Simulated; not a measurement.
Reaction (cleavage of the Si–B bond): `CNB[SiH3]` + `B[SiH2]N` → `B[SiH2]N[SiH3]` + `BNC`

Isolated molecules relaxed with PBE0-D4/def2-TZVP; ΔE leaves out vibrations. CBS: MP2 limit from def2 TZ/QZ plus the TZ coupled-cluster correction, frozen cores. Functionals use def2-TZVPP. Each species was taken in one conformer, which may not be the lowest.

Q: Is it downhill or uphill in electronic energy at CCSD(T)/CBS, and by how much? (An estimate is asked.)

A: the program gave: Downhill: ΔE = -16.4 kcal/mol.

Q: What do these levels give: revPBE-D4, PBE-QIDH, LC-ωPBE, MP2/def2-TZVPP, CCSD/def2-TZVPP, MP2/def2-QZVPP? (An estimate is asked.)

A: the program gave: revPBE-D4 -12.6, PBE-QIDH -15.9, LC-ωPBE -14.7, MP2/def2-TZVPP -18.0, CCSD/def2-TZVPP -16.7, MP2/def2-QZVPP -18.2 kcal/mol.

Largest T1 diagnostic among the species: 0.014.

From BLYP to BHLYP (50 % exact exchange), in def2-TZVPP and without D4, ΔE moves by −3.3 kcal/mol. In def2-TZVPP, CCSD(T) changes the Hartree–Fock value by +3.8 kcal/mol (the triples alone add +0.5 kcal/mol) and MP2 changes it by +2.1 kcal/mol. At CCSD(T), def2-SVP lies +1.1 kcal/mol from the extrapolated value and def2-TZVPP +0.2 kcal/mol.

Wall times of runs on species here (9 to 12 atoms): revPBE-D4/def2-TZVPP single point (4 runs), 0.75 to 3 s each; PBE0-D4/def2-TZVP vibrational analysis (4 runs), 28 s to 3.5 min each. They ran on 2 to 4 threads of Arm Neoverse V1 or Arm Neoverse V2 (where recorded). Some hosts were shared with other jobs. The program was a development build.
